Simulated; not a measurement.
Calculated with an electronic-structure code (gas phase, PBE0-D4/def2-TZVP geometries, no zero-point term in ΔE). CBS: MP2 limit from def2 TZ/QZ plus the TZ coupled-cluster correction, frozen cores. Functionals use def2-TZVPP. Each species was taken in one conformer, which may not be the lowest.

Consider the formal exchange of groups at a C–C bond: `OCCCO` + `CCCCCCCCC` → `CCCCCCCCCCO` + ethanol.

`OCCCO`:

Z-matrix (Å, degrees):
```
C
C 1 1.517
O 1 1.414 2 113.3
H 1 1.094 2 110.0 3 117.8
H 1 1.098 2 109.9 3 -124.6
C 2 1.517 1 113.0 3 -62.7
H 2 1.099 1 109.2 3 59.6
H 2 1.095 1 109.3 3 175.6
H 3 0.961 1 108.2 2 -65.5
O 6 1.413 2 112.8 1 -178.4
H 6 1.094 2 109.6 1 -61.0
H 6 1.096 2 110.0 1 56.5
H 10 0.960 6 108.3 2 -65.8
```

`CCCCCCCCC`:

```xyz
29

C     2.112   -1.235   -1.971
C     1.730   -2.138   -0.810
C     2.129   -1.591    0.557
C     1.539   -0.231    0.909
C     0.020   -0.192    0.917
C    -0.535    1.153    1.366
C    -2.060    1.264    1.304
C    -2.611    1.876    0.020
C    -2.274    1.120   -1.256
H     1.875   -1.701   -2.929
H     1.583   -0.279   -1.933
H     3.184   -1.016   -1.963
H     2.204   -3.116   -0.942
H     0.652   -2.325   -0.833
H     3.223   -1.523    0.604
H     1.836   -2.315    1.326
H     1.913    0.529    0.213
H     1.908    0.067    1.897
H    -0.364   -0.437   -0.077
H    -0.361   -0.975    1.585
H    -0.195    1.336    2.391
H    -0.087    1.952    0.761
H    -2.413    1.875    2.141
H    -2.501    0.270    1.453
H    -3.699    1.955    0.111
H    -2.241    2.904   -0.065
H    -2.758    1.580   -2.121
H    -1.199    1.113   -1.451
H    -2.609    0.080   -1.202
```

`CCCCCCCCCCO`:

Cartesian coordinates in Å:
```
C 2.697 -0.156 1.980
C 2.822 1.114 1.153
C 1.578 1.442 0.338
C 0.366 1.814 1.179
C -0.860 2.204 0.361
C -1.393 1.113 -0.561
C -1.840 -0.144 0.168
C -2.452 -1.205 -0.741
C -1.521 -1.742 -1.823
C -0.272 -2.406 -1.276
O 0.573 -2.907 -2.290
H 2.463 -1.015 1.342
H 3.628 -0.380 2.506
H 1.908 -0.077 2.732
H 3.674 1.012 0.472
H 3.058 1.959 1.810
H 1.343 0.583 -0.302
H 1.801 2.272 -0.343
H 0.110 0.989 1.851
H 0.635 2.654 1.830
H -1.659 2.512 1.045
H -0.618 3.087 -0.241
H -0.631 0.862 -1.306
H -2.242 1.513 -1.128
H -0.997 -0.576 0.718
H -2.579 0.132 0.930
H -3.345 -0.791 -1.222
H -2.800 -2.042 -0.125
H -2.070 -2.476 -2.426
H -1.221 -0.944 -2.509
H 0.336 -1.687 -0.722
H -0.553 -3.201 -0.568
H 0.062 -3.514 -2.832
```

`CCO`:

```xyz
9

C     0.754   -0.182    0.482
C    -0.674   -0.020    0.008
O    -0.798    0.904   -1.054
H     0.805   -0.865    1.334
H     1.170    0.781    0.785
H     1.387   -0.594   -0.310
H    -1.298    0.375    0.813
H    -1.092   -0.997   -0.275
H    -0.253    0.599   -1.783
```

| level | ΔE (kcal/mol) |
| --- | --- |
| PBE0-D4 | -2.0 |
| SCS-MP2/def2-QZVPP | -2.0 |

(1) What does CCSD(T)/CBS give? (An estimate is asked.)

Largest T1 diagnostic among the species: 0.010.

## Answers

(1) Computed: -2.2 kcal/mol. The listed levels differ from it by 0.2, 0.2 kcal/mol.

In def2-TZVPP, CCSD(T) changes the Hartree–Fock value by −1.3 kcal/mol (the triples alone add −0.2 kcal/mol) and MP2 changes it by −1.6 kcal/mol. The D4 term adds −0.9 kcal/mol with B3LYP and −0.6 kcal/mol with PBE0; it sums over pairs of atoms, weighted by their polarisabilities, and B3LYP, whose exchange is more repulsive, gets the larger term.

B3LYP here is the variant with VWN-RPA as its local correlation; programs differ in this.

CCSD(T)/CBS has its own doubt, a few kJ/mol and more with outer-core shells, so smaller differences from it don't rank the levels.

Wall times of runs on species here (9 to 33 atoms): PBE0-D4/def2-TZVPP single point (4 runs), 2.2 to 13 s each on 2 to 10 threads, plus one NVIDIA H100 GPU for 2 of the runs; PBE0-D4/def2-TZVP relaxation (4 runs), 14 to 56 s each on 2 to 10 threads, plus one NVIDIA H100 GPU for 2 of the runs; MP2/def2-QZVPP single point (4 runs), 7.5 to 32 s each on 2 to 10 threads, plus one NVIDIA H100 GPU for 2 of the runs; PBE0-D4/def2-TZVP vibrational analysis (2 runs), 63 s to 2.9 min each on 2 to 4 threads; CCSD(T)/def2-TZVPP single point (4 runs), 30 s to 4.4 min each on 2 to 10 threads, plus one NVIDIA H100 GPU for 2 of the runs. They ran on AMD EPYC 7R13 or Arm Neoverse V1 (where recorded). Some hosts and some GPUs were shared with other jobs. The program was a development build.
